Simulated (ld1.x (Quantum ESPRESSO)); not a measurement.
## Building the ultrasoft potential for europium (PBE, fully relativistic).

The input file (ld1.x (Quantum ESPRESSO) 7.5):

```
&input
   title='Eu', zed=63., rel=2, dft='PBE', iswitch=3,
   config='[Xe] 4f7 5d0 6s2 6p0', rel_dist='average',
   nld=7, rlderiv=3.60, eminld=-5.0, emaxld=5.0, deld=0.02
 /
 &inputp
   pseudotype=3, tm=.true., lloc=-1, rcloc=3.15,
   nlcc=.true., rcore=0.75,
   which_augfun='PSQ', rmatch_augfun_nc=.true.,
   file_pseudopw='Eu.UPF', file_wfcaegen='ae.wfc', file_wfcncgen='nc.wfc', file_beta='beta', file_chi='chi', file_wfcusgen='us.wfc'
 /
8
5S  1  0   2.00   0.00  2.10  2.55  0.0
6S  2  0   2.00   0.00  2.10  2.55  0.0
5P  2  1   6.00   0.00  2.15  2.95  0.0
6P  3  1   0.00   0.00  2.15  2.95  0.0
5D  3  2   0.00   0.00  3.10  3.30  0.0
5D  3  2   0.00   2.30  3.10  3.30  0.0
4F  4  3   7.00   0.00  1.35  1.55  0.0
4F  4  3   0.00   1.20  1.35  1.55  0.0
 &test
   configts(1)='4f7 5s2 5p6 5d0 6s2 6p0'
 /
```

Command:

```bash
ld1.x < Eu.in > Eu.out
```

The program printed (shortened: banner, matrices, multipoles, cross overlaps and the repeated all-electron block are left out):

```
Program LD1 v.7.5
 classical turning point too close to mesh           4           3           3
 classical turning point too close to mesh           4           3          -4
 classical turning point too close to mesh           5           2           2
 classical turning point too close to mesh           5           2          -3
     --------------------------- All-electron run ----------------------------

     Eu
     dirac relativistic calculation

     atomic number is 63.00
     dft =PBE   lsd =0 sic =0 latt =0  beta=0.20 tr2=1.0E-14
     Exchange-correlation= PBE
                           (   1   4   3   4   0   0   0)
     mesh =1261 r(mesh) = 100.16965 a.u. xmin = -7.00 dx = 0.01250
     1 Ry =  13.60569312 eV, c = 137.03599908

     n l j   nl                  e(Ry)          e(Ha)          e(eV)
     Spin orbit split results
     1 0 0.5 1S 1( 2.00)     -3551.6000     -1775.8000    -48321.9792
     2 0 0.5 2S 1( 2.00)      -582.9247      -291.4623     -7931.0941
     2 1 0.5 2P 1( 2.00)      -552.9776      -276.4888     -7523.6442
     2 1 1.5 2P 1( 4.00)      -505.3463      -252.6731     -6875.5863
     3 0 0.5 3S 1( 2.00)      -128.2737       -64.1369     -1745.2527
     3 1 0.5 3P 1( 2.00)      -115.3508       -57.6754     -1569.4270
     3 1 1.5 3P 1( 4.00)      -105.6409       -52.8205     -1437.3178
     4 0 0.5 4S 1( 2.00)       -25.4654       -12.7327      -346.4748
     4 1 0.5 4P 1( 2.00)       -20.4749       -10.2374      -278.5749
     4 1 1.5 4P 1( 4.00)       -18.3327        -9.1663      -249.4288
     3 2 1.5 3D 1( 4.00)       -83.2986       -41.6493     -1133.3348
     3 2 2.5 3D 1( 6.00)       -81.1860       -40.5930     -1104.5923
     5 0 0.5 5S 1( 2.00)        -3.2776        -1.6388       -44.5937
     5 1 0.5 5P 1( 2.00)        -1.9432        -0.9716       -26.4384
     5 1 1.5 5P 1( 4.00)        -1.6645        -0.8323       -22.6467
     4 2 1.5 4D 1( 4.00)       -10.1231        -5.0615      -137.7313
     4 2 2.5 4D 1( 6.00)        -9.7387        -4.8694      -132.5024
     4 3 2.5 4F 1( 3.00)        -0.2250        -0.1125        -3.0609
     4 3 3.5 4F 1( 4.00)        -0.1797        -0.0899        -2.4450
     5 2 1.5 5D 1( 0.00)        -0.1227        -0.0613        -1.6693
     5 2 2.5 5D 1( 0.00)        -0.1094        -0.0547        -1.4879
     6 0 0.5 6S 1( 2.00)        -0.2663        -0.1332        -3.6234
     6 1 0.5 6P 1( 0.00)        -0.0980        -0.0490        -1.3330
     6 1 1.5 6P 1( 0.00)        -0.0839        -0.0420        -1.1420
     Averaged results
     1 0     1S 1( 2.00)     -3551.6000     -1775.8000    -48321.9792
     2 0     2S 1( 2.00)      -582.9247      -291.4623     -7931.0941
     2 1     2P 1( 6.00)      -521.2234      -260.6117     -7091.6056
     3 0     3S 1( 2.00)      -128.2737       -64.1369     -1745.2527
     3 1     3P 1( 6.00)      -108.8775       -54.4388     -1481.3542
     4 0     4S 1( 2.00)       -25.4654       -12.7327      -346.4748
     4 1     4P 1( 6.00)       -19.0467        -9.5234      -259.1441
     3 2     3D 1(10.00)       -82.0310       -41.0155     -1116.0893
     5 0     5S 1( 2.00)        -3.2776        -1.6388       -44.5937
     5 1     5P 1( 6.00)        -1.7574        -0.8787       -23.9106
     4 2     4D 1(10.00)        -9.8925        -4.9462      -134.5939
     4 3     4F 1( 7.00)        -0.1991        -0.0996        -2.7089
     5 2     5D 1( 0.00)        -0.1147        -0.0573        -1.5605
     6 0     6S 1( 2.00)        -0.2663        -0.1332        -3.6234
     6 1     6P 1( 0.00)        -0.0886        -0.0443        -1.2057

     final scf error:  8.3E-15 reached in  36 iterations

     Etot =  -21704.327313 Ry,  -10852.163656 Ha, -295302.416859 eV

     Ekin =   23603.211658 Ry,   11801.605829 Ha,  321138.054540 eV
     Encl =  -53265.050076 Ry,  -26632.525038 Ha, -724707.925509 eV
     Eh   =    8443.907615 Ry,    4221.953808 Ha,  114885.215773 eV
     Exc  =    -486.396511 Ry,    -243.198255 Ha,   -6617.761663 eV

     normalization and overlap integrals

     s(1S/1S) =  1.000000  <r> =   0.0223  <r2> =    0.0007  r(max) =   0.0142
     s(2S/2S) =  1.000000  <r> =   0.0946  <r2> =    0.0106  r(max) =   0.0806
     s(2P/2P) =  1.000000  <r> =   0.0791  <r2> =    0.0077  r(max) =   0.0612
     s(2P/2P) =  1.000000  <r> =   0.0858  <r2> =    0.0090  r(max) =   0.0668
     s(3S/3S) =  1.000000  <r> =   0.2491  <r2> =    0.0711  r(max) =   0.2304
     s(3P/3P) =  1.000000  <r> =   0.2388  <r2> =    0.0663  r(max) =   0.2164
     s(3P/3P) =  1.000000  <r> =   0.2517  <r2> =    0.0735  r(max) =   0.2275
     s(4S/4S) =  1.000000  <r> =   0.5660  <r2> =    0.3617  r(max) =   0.5256
     s(4P/4P) =  1.000000  <r> =   0.5791  <r2> =    0.3818  r(max) =   0.5323
     s(4P/4P) =  1.000000  <r> =   0.6084  <r2> =    0.4212  r(max) =   0.5595
     s(3D/3D) =  1.000000  <r> =   0.2236  <r2> =    0.0589  r(max) =   0.1817
     s(3D/3D) =  1.000000  <r> =   0.2276  <r2> =    0.0609  r(max) =   0.1863
     s(5S/5S) =  1.000000  <r> =   1.3817  <r2> =    2.1500  r(max) =   1.2298
     s(5P/5P) =  1.000000  <r> =   1.5624  <r2> =    2.7787  r(max) =   1.3592
     s(5P/5P) =  1.000000  <r> =   1.6625  <r2> =    3.1506  r(max) =   1.4288
     s(4D/4D) =  1.000000  <r> =   0.6481  <r2> =    0.4879  r(max) =   0.5666
     s(4D/4D) =  1.000000  <r> =   0.6586  <r2> =    0.5036  r(max) =   0.5737
     s(4F/4F) =  1.000000  <r> =   0.9663  <r2> =    1.3096  r(max) =   0.5882
     s(4F/4F) =  1.000000  <r> =   0.9888  <r2> =    1.3906  r(max) =   0.5956
     s(5D/5D) =  1.000000  <r> =   3.2907  <r2> =   13.7488  r(max) =   2.1051
     s(5D/5D) =  1.000000  <r> =   3.4370  <r2> =   15.0380  r(max) =   2.1855
     s(6S/6S) =  1.000000  <r> =   4.2676  <r2> =   20.7258  r(max) =   3.6034
     s(6P/6P) =  1.000000  <r> =   5.7819  <r2> =   38.5577  r(max) =   4.7439
     s(6P/6P) =  1.000000  <r> =   6.1447  <r2> =   43.5352  r(max) =   4.9872

     ------------------------ End of All-electron run ------------------------

     --------------------- Generating US pseudopotential ---------------------

      Generating local potential from pseudized AE potential:
      Matching radius rcloc =   3.1500

      Local pseudo, rcloc= 3.180 Estimated cut-off energy=     2.39 Ry

      Computing core charge for nlcc:

       r > 0.76 : true rho core
       r < 0.76 : rho core = a sin(br)/r    a=  56.21  b=   3.40

      Integrated core pseudo-charge :  17.75

     Fully relativistic calculation: |psi|^2

     Wfc 5S LC norm =  0.99975044 SC norm =  0.00024955 missing  0.00000001

     Wfc 6S LC norm =  0.99997527 SC norm =  0.00002323 missing  0.00000150

     Wfc 5P LC norm =  0.99980526 SC norm =  0.00019472 missing  0.00000002

     Wfc 5P LC norm =  0.99982717 SC norm =  0.00017275 missing  0.00000009

     Wfc 6P LC norm =  0.99998730 SC norm =  0.00001244 missing  0.00000026

     Wfc 6P LC norm =  0.99998863 SC norm =  0.00000939 missing  0.00000198

     Wfc 5D LC norm =  0.99995085 SC norm =  0.00004910 missing  0.00000006

     Wfc 5D LC norm =  0.99995481 SC norm =  0.00004247 missing  0.00000272

     Wfc 4F LC norm =  0.99953009 SC norm =  0.00046991 missing  0.00000000

     Wfc 4F LC norm =  0.99954125 SC norm =  0.00045863 missing  0.00000011
      Wfc-us  5S rcutus= 2.539  Estimated cut-off energy=     8.84 Ry
      Wfc-us  6S rcutus= 2.539  Estimated cut-off energy=    18.00 Ry
      Wfc-us  5P rcutus= 2.950  Estimated cut-off energy=    10.10 Ry
      Wfc-us  5P rcutus= 2.950  Estimated cut-off energy=     9.98 Ry
      Wfc-us  6P rcutus= 2.950  Estimated cut-off energy=    18.95 Ry
      Wfc-us  6P rcutus= 2.950  Estimated cut-off energy=    18.70 Ry
      Wfc-us  5D rcutus= 3.260  Estimated cut-off energy=    10.71 Ry
      Wfc-us  5D rcutus= 3.260  Estimated cut-off energy=    10.68 Ry
      Wfc-us  5D rcutus= 3.260  Estimated cut-off energy=    10.58 Ry
      Wfc-us  5D rcutus= 3.260  Estimated cut-off energy=    10.49 Ry
      Wfc-us  4F rcutus= 1.540  Estimated cut-off energy=    67.02 Ry
      Wfc-us  4F rcutus= 1.540  Estimated cut-off energy=    66.95 Ry
      Wfc-us  4F rcutus= 1.540  Estimated cut-off energy=   110.29 Ry
      Wfc-us  4F rcutus= 1.540  Estimated cut-off energy=   109.30 Ry

     Q pseudized with Bessel functions
     Expected ecutrho=     354.8091 due to l1=  3   l2=  3

     ------------------- End of pseudopotential generation -------------------

 classical turning point too close to mesh           4           3           3
 classical turning point too close to mesh           4           3          -4
 classical turning point too close to mesh           5           2           2
 classical turning point too close to mesh           5           2          -3
     Computing logarithmic derivative in   3.58097
     Computing logarithmic derivative in   3.58097
     Computing the partial wave expansion
     R is outside the sphere for l=    0 j= 0.50
     R is outside the sphere for l=    0 j= 0.50
     R is outside the sphere for l=    1 j= 0.50
     R is outside the sphere for l=    1 j= 0.50
     R is outside the sphere for l=    1 j= 1.50
     R is outside the sphere for l=    1 j= 1.50
     R is outside the sphere for l=    2 j= 1.50
     R is outside the sphere for l=    2 j= 1.50
     R is outside the sphere for l=    2 j= 2.50
     R is outside the sphere for l=    2 j= 2.50
     R is outside the sphere for l=    3 j= 2.50
     R is outside the sphere for l=    3 j= 2.50
     R is outside the sphere for l=    3 j= 3.50
     R is outside the sphere for l=    3 j= 3.50

     ---------------------- Testing the pseudopotential ----------------------

     Eu
     dirac relativistic calculation

     atomic number is 63.00   valence charge is 17.00
     dft =PBE   lsd =0 sic =0 latt =0  beta=0.20 tr2=1.0E-14
     mesh =1261 r(mesh) = 100.16965 xmin = -7.00 dx = 0.01250

     n l  j  nl             e AE (Ry)       e PS (Ry)    De AE-PS (Ry)
     4 3 2.5 4F   1( 3.00)       -0.22497       -0.22497        0.00000
     4 3 3.5 4F   1( 4.00)       -0.17970       -0.17970        0.00000
     1 0 0.5 5S   1( 2.00)       -3.27757       -3.27757        0.00000
     2 1 0.5 5P   1( 2.00)       -1.94318       -1.94319        0.00000
     2 1 1.5 5P   1( 4.00)       -1.66450       -1.66451        0.00000
     3 2 1.5 5D   1( 0.00)       -0.12269       -0.12269       -0.00000
     3 2 2.5 5D   1( 0.00)       -0.10936       -0.10936        0.00000
     2 0 0.5 6S   1( 2.00)       -0.26631       -0.26631        0.00000
     3 1 0.5 6P   1( 0.00)       -0.09797       -0.09797       -0.00000
     3 1 1.5 6P   1( 0.00)       -0.08394       -0.08394       -0.00000

     eps = 9.5E-15  iter =  2

     Etot =  -21704.327313 Ry,  -10852.163656 Ha, -295302.416859 eV
     Etotps =  -242.634235 Ry,    -121.317117 Ha,   -3301.206941 eV

     Ekin =      43.087153 Ry,      21.543577 Ha,     586.230585 eV
     Encl =    -367.638802 Ry,    -183.819401 Ha,   -5001.980727 eV
     Ehrt =     177.161417 Ry,      88.580709 Ha,    2410.403875 eV
     Ecxc =     -81.445231 Ry,     -40.722616 Ha,   -1108.118820 eV
     (Ecc =     -50.124148 Ry,     -25.062074 Ha,    -681.973781 eV)
     Epseu=     -13.798772 Ry,      -6.899386 Ha,    -187.741855 eV

     ---------------------- End of pseudopotential test ----------------------
```

Generation and configuration tests took about 3.4 s on one core of a shared server CPU.
